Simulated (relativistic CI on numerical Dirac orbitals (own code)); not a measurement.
Radial Dirac CI calculation of No⁹⁷⁺.

Command:

```sh
python run_levels.py task.json out
```

Input:

```
atom No  Z=102  charge=97  electrons=5
nucleus A=259  rms_radius_fm=5.8989
hamiltonian dirac-coulomb  breit=on  qed=on  c_scale=1
orbitals kli  potential=per-configuration
slater_scale 1
correlation none
mixing on
grid step=0.0125 r_max=2
scf mixing=1.8 start=green max_iterations=90 tolerance=2e-08 node_fill=0.05
configurations
  [He] 2s2 2p
  [He] 2s 2p2
end
```

Output:

```
SCF 1: [He] 2s2 2p
 iter      energy (Ha)   residual   last orbital (Ha)
    1    -16817.259346   2.48e+00  -1340.86648
    2    -16818.327448   2.04e+00  -1200.10969
    3    -16820.432190   1.70e-02  -1262.34016
    4    -16820.433541   1.25e-04  -1262.23005
    5    -16820.433539   4.29e-05  -1262.22581
    6    -16820.433542   1.14e-08  -1262.22561
SCF 2: [He] 2s 2p2
 iter      energy (Ha)   residual   last orbital (Ha)
    1    -16630.239289   2.54e+00  -1340.86648
    2    -16631.367168   2.09e+00  -1196.47299
    3    -16633.706419   1.55e-02  -1260.36620
    4    -16633.707557   2.10e-04  -1260.31364
    5    -16633.707566   1.61e-05  -1260.30778
    6    -16633.707567   1.03e-08  -1260.30812
orbital energies (Ha): 1s -6032.1912  2s -1535.7614  2p1/2 -1521.4410  2p3/2 -1262.2256
configuration averages (Ha): Dirac-Coulomb, Breit, QED
  2s2 2p                      -16820.433542   23.944090   34.052225
  2s 2p2                      -16633.707567   24.009082   31.986973
levels: no., configuration, term, J, E (cm-1), weight
   1 2s2 2p                 2P*  1/2              0.0  1.00
   2 2s 2p2                 4P   1/2        3967744.8  0.46
   3 2s2 2p                 2P*  3/2       55641684.0  1.00
   4 2s 2p2                 4P   3/2       58328891.4  0.89
   5 2s 2p2                 2D   5/2       58659146.1  0.66
   6 2s 2p2                 2D   3/2       59693034.2  0.60
   7 2s 2p2                 2P   1/2       59716221.0  0.67
   8 2s 2p2                 4P   5/2      114088456.0  0.66
   9 2s 2p2                 2S   1/2      115518029.5  0.67
  10 2s 2p2                 2P   3/2      115533011.7  0.57
lowest total energy -16931.452362 Ha
end: converged
```

Against the reference input this run has: SCF mixing 1.8. The reference run ends at -16931.452362 Ha with Breit and QED terms. The iteration limit was 90 against 150. The change (SCF mixing 1.8) leaves the energy and the levels as they were.

Run time about 0.04 s of CPU on one thread of Neoverse-V1 (shared host).
